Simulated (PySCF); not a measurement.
**Two-component Hartree-Fock for Ra⁷⁴⁺ (radium, charge +74)**

Start: [Ne] 3s2 3p2; 3p1/2 filled at m_j = -1/2, +1/2. Calculated with PySCF 2.14 in an even-tempered Gaussian basis (17 s from 28 bohr⁻², ratio 2.4; 15 p from 37 bohr⁻², ratio 2.4; 4 d from 120 bohr⁻², ratio 2.6; 4 f from 180 bohr⁻², ratio 2.6): generalised Hartree-Fock with the X2C-1e Hamiltonian and a Gaussian nucleus; one run each with spin-orbit coupling (SO) switched off, then screened by Boettger's factors.

```csv
spinor shell,electrons,"ε, spin-free (eV)","ε, screened SO (eV)",weight of nominal j (screened SO),"rms radius, screened SO (bohr)"
1s1/2,2,-111412.6,-111327.2,1.000,0.0163
2s1/2,2,-25916.1,-25881.4,1.000,0.0652
2p1/2,2,-22922.1,-25222.9,1.000,0.0547
2p3/2,4,-22922.1,-22050.8,1.000,0.0634
3s1/2,2,-10437.0,-10423.8,1.000,0.157
3p1/2,2,-9606.5,-10200.0,1.000,0.148
```

| quantity | spin-free | screened SO |
| --- | --- | --- |
| E (hartree) | -17830.52239 | -17923.22664 |
| M_J | 0 | 0 |
| ⟨J²⟩ | 2.000 | 0.000 |
| ⟨L²⟩ | 2.000 | 1.372 |
| ⟨S²⟩ | 2.000 | 1.372 |

Breit and QED terms are absent; they matter most for the inner s and p1/2 levels.

Densities and radii are taken from the X2C orbitals without a picture-change correction, which distorts them close to the nucleus.

Without spin-orbit coupling the j labels of p, d and f shells carry no meaning; the spin-free column gives the mean over the occupied spinors of each nl shell.

Of two timed runs behind this, the shorter needed 4.7 s of wall time and the longer 8.8 s, on one thread of Arm Neoverse V1. The hosts were shared with other jobs. Work shared with other runs, such as the integrals, isn't counted.
